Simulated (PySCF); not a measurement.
# PBE0 on Ra⁴⁸⁺ (radium, charge +48)

Configuration: [Kr] 4d4, high-spin 5D determinant. Computed with PySCF 2.14 in an uncontracted even-tempered set (17 s from 6.1 bohr⁻², ratio 2.5; 12 p from 8 bohr⁻², ratio 2.5; 8 d from 8 bohr⁻², ratio 2.5; 4 f from 34 bohr⁻², ratio 2.7; 3 g from 51 bohr⁻², ratio 2.7), with the non-relativistic Hamiltonian (point nucleus).

| Item | Value |
| --- | --- |
| Total energy | -21488.16 hartree |
| One-electron energy | -25690.89 hartree |
| Hartree (Coulomb) energy | 4511.26 hartree |
| Exchange-correlation energy | -308.53 hartree |
| Kinetic energy | 21492.37261 hartree |
| ⟨S²⟩ | 6.0001 |
| ⟨L²⟩ | 6.002 |
| Sum of ⟨r⟩ | 7.502 bohr |
| Sum of ⟨r²⟩ | 2.180 bohr² |
| Traceless quadrupole moment −½Σ⟨3z² − r²⟩ along its main axis | -0.0342 e·bohr² |
| Density at the nucleus (Gaussians lack the cusp) | 485000 bohr⁻³ |
| Spin density at the nucleus | -3.19 bohr⁻³ |

| shell | electrons | mean orbital energy (hartree) | spread (hartree) | rms radius, mean of both spins (bohr) |
| --- | --- | --- | --- | --- |
| 1s α | 1 | -3457.93466 | 0 | 0.0199 |
| 1s β | 1 | -3457.92668 | 0 | 0.0199 |
| 2s α | 1 | -667.07125 | 0 | 0.0780 |
| 2s β | 1 | -666.77928 | 0 | 0.0780 |
| 2p α | 3 | -647.15428 | 0.04387 | 0.0669 |
| 2p β | 3 | -646.90337 | 0.11124 | 0.0669 |
| 3s α | 1 | -227.74350 | 0 | 0.189 |
| 3s β | 1 | -227.58487 | 0 | 0.189 |
| 3p α | 3 | -218.39619 | 0.13230 | 0.181 |
| 3p β | 3 | -218.24280 | 0.17235 | 0.181 |
| 3d α | 5 | -201.30293 | 0.12367 | 0.157 |
| 3d β | 5 | -201.06194 | 0.19734 | 0.157 |
| 4s α | 1 | -107.55160 | 0 | 0.376 |
| 4s β | 1 | -106.95481 | 0 | 0.376 |
| 4p α | 3 | -103.33302 | 0.04563 | 0.373 |
| 4p β | 3 | -102.67118 | 0.22116 | 0.373 |
| 4d α | 4 | -95.87963 | 0.15887 | 0.357 |

A non-relativistic calculation at this Z misses sizeable relativistic shifts. Spin-orbit coupling is strong in this species (close to jj coupling), so the high-spin LS determinant is a model state, not a physical level.
